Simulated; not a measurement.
Initial-state core-level shifts of neutral tennessine when its valence configuration changes from [Rn] 5f14 6d10 7s2 7p5. Method: scalar-relativistic Kohn-Sham, PBE, spin-polarised, spherical densities, point nucleus; open shells are filled with parallel spins first (spin-orbit coupling, left out, can overturn this in heavy ions); computed with a radial shooting solver on a logarithmic mesh with Libxc functionals. Shifts are changes of the shell-averaged eigenvalues in eV (positive: less bound).

valence                     2p       4s       4d      6s
5f14 6d9 7s2 7p6        -5.148   -5.019   -5.005  -4.679
5f13 6d10 7s2 7p6      -16.062  -16.481  -16.233  -9.758
5f14 6d9.5 7s2 7p5.5    -2.575   -2.512   -2.505  -2.348
5f14 6d10 7s1 7p6       -2.382   -2.406   -2.403  -2.348
5f13.5 6d10 7s2 7p5.5   -7.992   -8.205   -8.084  -4.881
5f14 6d10 7s1.5 7p5.5   -1.200   -1.212   -1.210  -1.183

Run times: 7 timed runs behind this took 0.41 to 0.55 s of wall time each (median 0.43 s), on one thread (processor not recorded).
